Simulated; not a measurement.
Reactions of CH$_{6}$AlFSSi (`[CH3][Al]([F])[S][SiH3]`).

Isolated molecules relaxed with PBE0-D4/def2-TZVP; ΔE leaves out vibrations. CCSD(T)/CBS adds triple-zeta CCSD(T) − MP2 to the extrapolated MP2 energy (def2 sets, frozen cores). This one scheme is used for every species, atoms too. No spin–orbit coupling; open shells (•) take unrestricted orbitals. Spin–orbit coupling would lower the free atoms: a little for Al, C, F, S, Si. def2 core potentials past Kr. Bonds to Ge, Sb are less sure, by a few kJ/mol each and by 10 to 20 or more in all where they break to atoms, as the def2 sets lack core-valence functions. Scalar relativity is left out up to krypton. Each species was taken in one conformer, which may not be the lowest.

Q: Order these by ΔE at CCSD(T)/CBS, lowest first. (Best estimate.)
A. `[CH3][Al]([F])[S][SiH3]` → `[F][AlH][S][SiH3]` + `[CH2]` (triplet)
B. `[CH3][Al]([F])[S][SiH3]` + H₂ → `[F][AlH][S][SiH3]` + CH₄
C. `[CH3][Al]([F])[S][SiH3]` + H₂ → `[CH3][AlH][S][SiH3]` + H–F
D. `[CH3][Al]([F])[S][SiH3]` → Al• + C• + F• + 6 H• + S• + Si•
E. `[CH3][Al]([F])[S][SiH3]` + `[F][AlH][SH]` → `[F][AlH][S][SiH3]` + `[CH3][Al]([F])[SH]`
F. `[CH3][Al]([F])[S][SiH3]` + `C[S][Ge][SH]` → `C[S][Ge][S]C` + `[F][AlH][S][SiH3]`
G. `[CH3][Al]([F])[S][SiH3]` + `[OH][SbH2]` → `[SiH3][O][SbH2]` + `[CH3][Al]([F])[SH]`
H. `[CH3][Al]([F])[S][SiH3]` + `CC=O` → `C[C](=O)[Al]([CH3])[F]` + `[SiH3]S`

A: G (-9.0 kcal/mol), B (-4.3 kcal/mol), E (+0.1 kcal/mol), F (+13.7 kcal/mol), H (+36.0 kcal/mol), C (+40.2 kcal/mol), A (+115.9 kcal/mol), D (+917.6 kcal/mol).

Largest T1 diagnostic: 0.018, for Al•.

Wall-clock times of runs on species here (2 to 12 atoms): PBE0-D4/def2-TZVP relaxation (16 runs), 0.15 to 99 s each on 2 to 4 threads, plus one NVIDIA H100 GPU for 2 of the runs; PBE0-D4/def2-TZVP vibrational analysis (12 runs), 0.15 s to 2.8 min each on 2 to 4 threads, plus one NVIDIA H100 GPU for one of the runs. They ran on various AMD EPYC, Arm Neoverse and Intel Xeon processors (where recorded). Some hosts and some GPUs were shared, and the program was a development build.
